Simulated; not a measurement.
The numbers below are computed, except where a source is named.
The xenon ion Xe22+, 32 electrons, occupied as [Ar] 3d10 4s1.5 4p2 5s0.5 (fractional occupations, a model configuration). Code: a radial shooting solver on a logarithmic mesh with Libxc functionals. Model: non-relativistic Kohn-Sham, PBE, spin-polarised, spherical densities, point nucleus; open shells are filled with parallel spins first (spin-orbit coupling, left out, can overturn this in heavy ions); relativity is left out, which matters for an element this heavy.

Local quantities along the radius. ELF = 1/(1 + alpha^2) is the electron localisation function; alpha = (tau - tau_W)/tau_unif compares the Pauli kinetic energy density with that of the uniform gas (summed over spins); s = |grad rho|/(2 (3 pi^2)^(1/3) rho^(4/3)) is the reduced gradient; r v_xc is r times the local exchange-correlation potential of spin up (hartree bohr).

r (bohr),ELF,alpha,s,r v_xc
0.002309,0.999,0.02394,0.3942,-0.1362
0.003006,0.999,0.02650,0.4040,-0.1637
0.003914,0.999,0.03026,0.4170,-0.1974
0.005097,0.999,0.03598,0.4345,-0.2377
0.006584,0.998,0.04476,0.4572,-0.2833
0.008573,0.996,0.05996,0.4886,-0.3358
0.01116,0.992,0.08760,0.5307,-0.3916
0.01442,0.981,0.1402,0.5842,-0.4444
0.01878,0.938,0.2568,0.6506,-0.4910
0.02445,0.786,0.5216,0.7085,-0.5238
0.03158,0.490,1.019,0.6907,-0.5423
0.04113,0.316,1.471,0.5112,-0.5629
0.05355,0.421,1.174,0.3086,-0.6539
0.06973,0.665,0.7091,0.2943,-0.7970
0.09007,0.747,0.5821,0.4024,-0.8893
0.1173,0.576,0.8572,0.5150,-0.9009
0.1527,0.327,1.435,0.4128,-0.8795
0.1973,0.472,1.057,0.2247,-1.031
0.2569,0.744,0.5864,0.3237,-1.202
0.3345,0.743,0.5878,0.5977,-1.157
0.4321,0.377,1.286,0.9078,-0.9516
0.5626,0.273,1.632,0.7713,-0.9167
0.7326,0.581,0.8495,1.004,-0.9369
0.954,0.173,2.183,1.712,-0.7120
1.232,0.143,2.445,2.115,-0.5621
1.605,0.607,0.8046,4.776,-0.4779
2.089,0.846,0.4259,17.35,-0.3041
2.699,0.771,0.5449,96.77,-0.08329

On this mesh the ELF has minima near r = 0.041, 0.15, 0.50, 1.1 bohr, which separate the shells, and maxima near 0.090 (0.75), 0.29 (0.78), 0.73 (0.58), 2.1 (0.85).

Self-consistent cycle (total energy in hartree, residual of the potential): 1: -6959.932587, 5e+01; 2: -6991.203636, 3e+01; 3: -7013.275976, 1e+00; 4: -7013.358107, 7e-01; 5: -7013.367330, 7e-03; 6: -7013.367332, 1e-03; 7: -7013.367332, 5e-05; 8: -7013.367332, 2e-05; 9: -7013.367332, 6e-06; 10: -7013.367332, 3e-06; 11: -7013.367332, 1e-06; 12: -7013.367332, 4e-08; 13: -7013.367332, 4e-09.

Cost: the run behind this needed 0.16 s (wall time) on one thread of Intel Xeon Platinum 8375C. The host was shared with other jobs, which can slow a run.
